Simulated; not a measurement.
Reaction (ligand exchange at the Al–C bond): `C[C]1([AlH2])C=C1` + `CCN` → `CC[NH][AlH2]` + `CC1C=C1`

Calculated with an electronic-structure code (gas phase, PBE0-D4/def2-TZVP geometries, no zero-point term in ΔE). CCSD(T)/CBS adds triple-zeta CCSD(T) − MP2 to the extrapolated MP2 energy (def2 sets, frozen cores). DFT in def2-TZVPP. B3LYP here is the variant with VWN-RPA as its local correlation; programs differ in this. One conformer a species, not always the lowest.

`C[C]1([AlH2])C=C1`:

Z-matrix (Å, degrees):
```
C
C 1 1.520
H 1 1.095 2 111.6
H 1 1.095 2 111.6 3 119.4
H 1 1.096 2 111.2 3 -120.3
Al 2 1.951 1 119.8 3 -59.7
C 2 1.532 1 117.2 3 92.3
C 2 1.532 1 117.2 3 148.4
H 6 1.591 2 117.9 1 179.5
H 6 1.595 2 122.2 1 -0.5
H 7 1.077 2 144.4 1 -73.8
H 8 1.077 2 144.4 1 73.8
```

`CCN`:

Z-matrix (Å, degrees):
```
C
C 1 1.521
H 1 1.094 2 110.9
H 1 1.094 2 111.5 3 120.1
H 1 1.094 2 110.9 3 -119.7
N 2 1.454 1 115.8 3 59.8
H 2 1.095 1 109.6 3 -178.0
H 2 1.095 1 109.6 3 -62.3
H 6 1.013 2 110.3 1 -58.7
H 6 1.013 2 110.3 1 58.7
```

`CC[NH][AlH2]`:

```xyz
12

C     0.471   -0.039   -1.655
C    -0.575    0.133   -0.567
N    -0.011    0.520    0.711
Al   -0.036   -0.368    2.239
H     0.008   -0.323   -2.604
H     1.194   -0.810   -1.377
H     1.021    0.892   -1.817
H    -1.322    0.867   -0.898
H    -1.116   -0.809   -0.430
H     0.464    1.410    0.655
H     0.682    0.294    3.486
H    -0.779   -1.768    2.258
```

`CC1C=C1`:

```xyz
10

C    -0.391    1.111    0.508
C    -0.285   -0.063   -0.434
C     0.105   -1.428    0.045
C     1.003   -0.801   -0.636
H    -0.171    2.052   -0.006
H    -1.399    1.194    0.926
H     0.312    1.007    1.338
H    -0.971    0.000   -1.282
H    -0.196   -2.300    0.601
H     1.993   -0.771   -1.059
```

```tsv
species	B3LYP-D4 energy (Eh)
`C[C]1([AlH2])C=C1`	-399.05194
`CCN`	-135.24359
`CC[NH][AlH2]`	-378.33090
`CC1C=C1`	-156.01038
```

(1) Work out ΔE.

Largest T1 diagnostic among the species: 0.011.

Answers

(1) ΔE = (-378.33090) + (-156.01038) − (-399.05194) − (-135.24359) = -0.04575 Eh = -1.24 eV. CCSD(T)/CBS gives -1.21 eV.

In def2-TZVPP, CCSD(T) changes the Hartree–Fock value by +0.09 eV (the triples alone add +0.02 eV) and MP2 changes it by +0.10 eV.

Wall times of runs on species here (10 to 12 atoms): PBE0-D4/def2-TZVPP single point (4 runs), 1.2 to 4.5 s each on 2 to 4 threads; B3LYP-D4/def2-TZVPP single point (4 runs), 1.6 to 7.5 s each on 2 to 4 threads; PBE0-D4/def2-TZVP relaxation (4 runs), 7.5 to 39 s each on 2 to 4 threads; CCSD(T)/def2-TZVPP single point (4 runs), 19 s to 10 min each on 2 to 4 threads; PBE0-D4/def2-TZVP vibrational analysis (3 runs), 47 s to 3.7 min each on 2 threads. They ran on Arm Neoverse V1 or Arm Neoverse V2 (where recorded). Some hosts were shared with other jobs. The program was a development build.
